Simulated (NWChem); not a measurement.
|  | SMILES | formula | geometry optimised at |
|---|---|---|---|
| A | C=C=CC | C4H6 | PBE0/def2-SVP |
| B | [Si]([SiH3])OC | CH6OSi2, singlet | B3LYP/6-31G* (spherical d) |
| C | C1O[SiH2][SiH2]1 | CH6OSi2 | B3LYP/6-31G* (spherical d) |
| D | C#CCC | C4H6 | PBE0/def2-SVP |

**Question.** Rank by dipole moment, lowest first, as NWChem gives it at PBE/def2-SVP. Flexible species stand in one conformer each, which need not be the lowest.

**Answer.** A (0.46 D), D (0.79 D), C (1.30 D), B (2.18 D)
